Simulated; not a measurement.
MnH(CO)5 (C₅HMnO₅). The state is a triplet with charge 0. Geometry PBE-D4/def2-SVP; atoms count from 1.

```xyz
12

Mn   -0.061    0.086    0.010
H    -1.381    0.921   -0.322
C     0.746   -1.542   -0.378
O     1.201   -2.567   -0.654
C    -1.501   -0.425   -0.981
O    -2.427   -0.749   -1.611
C     1.701    0.801    1.307
O     1.803    1.818    1.857
C    -0.804   -0.376    1.657
O    -1.331   -0.707    2.634
C     0.791    1.078   -1.316
O     1.262    1.661   -2.200
```

At PBE0-D4/def2-TZVP a singlet of charge 0 lies 2.74 eV below the triplet, each at its own geometry.

(1) Estimate the Mulliken populations from the PBE0/def2-TZVP orbitals of the program.

(2) Where does the spin sit?

(3) And the Mayer bond orders between heavy atoms (over 0.3)?

## Answers

(1) 
| atom | charge (e) | spin (α − β) | d electrons |
| --- | --- | --- | --- |
| Mn1 | -0.06 | 1.72 | 5.94 |
| H2 | 0.07 | 0.03 | – |
| C3 | 0.07 | -0.02 | – |
| O4 | -0.06 | 0.01 | – |
| C5 | 0.11 | -0.06 | – |
| O6 | -0.12 | -0.05 | – |
| C7 | 0.00 | 0.20 | – |
| O8 | -0.07 | 0.11 | – |
| C9 | 0.11 | 0.00 | – |
| O10 | -0.08 | 0.03 | – |
| C11 | 0.11 | 0.00 | – |
| O12 | -0.08 | 0.03 | – |
Mulliken values depend strongly on the basis.

(2) Summed by element: Mn 1.72, H 0.03, C 0.13, O 0.13, of 2 unpaired in all. Largest on single atoms: Mn1 1.72, C7 0.20, O8 0.11.

(3) Mn1–C3 0.86 (1.86 Å); Mn1–C5 0.95 (1.82 Å); Mn1–C7 0.46 (2.30 Å); Mn1–C9 0.95 (1.87 Å); Mn1–C11 0.96 (1.86 Å); C3–O4 2.33 (1.16 Å); C5–O6 2.22 (1.17 Å); C7–O8 2.31 (1.16 Å); C9–O10 2.31 (1.16 Å); C11–O12 2.31 (1.16 Å).
